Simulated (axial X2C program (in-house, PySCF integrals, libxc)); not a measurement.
## Worked dissociation energy of MgAt: PBE0, 2c

All values were computed with an axial X2C code built on PySCF integrals. Two-component (2c) means X2C with spin–orbit coupling and atomic mean-field two-electron Coulomb and Gaunt terms. Basis: At dyall-cv3z [12s14p10d5f1g], Mg dyall-cv3z [9s8p6d3f] (cores contracted in-house); Gaussian nuclei, density fitting, unrestricted open shells. Masses: At 209.987 u, Mg 23.985 u.

Molecular state: Ω = 1/2 (⟨Sz⟩ = 0.47, ⟨Lz⟩ = 0.03 at PBE0).

| Property | Result |
| --- | --- |
| E(At) (2M_J = 3) | -22884.718395 hartree |
| E(Mg) (2M_J = 0) | -200.259834 hartree |
| E(MgAt) at Re | -23085.027760 hartree |
| ωe | 261.0 cm⁻¹ |
| ωexe | 1.19 cm⁻¹ |

Work out De and D0.

De = -22884.718395 + (-200.259834) − (-23085.027760) = 0.04953 hartree = 1.348 eV. The zero-point energy is ωe/2 − ωexe/4 = 130 cm⁻¹ = 0.016 eV, so D0 = 1.332 eV.

The state is one determinant whose occupation by symmetry is held fixed; it was picked as the lowest of a PBE0 search that is not exhaustive. Dissociation energies refer to the lowest single-determinant-based atoms at the same level and basis. Density functionals use the spin component along the axis (collinear). Without a current term, density functionals place determinants with orbital angular momentum somewhat too high.

Each atomic determinant is the lowest at this level and need not be a pure J level. Totals compare only within one Hamiltonian and basis.

Run time: the calculation behind this (2 atoms in its input) needed 17 s on one thread of Intel Xeon Platinum 8581C (Emerald Rapids). The host was shared, so the time is rough.
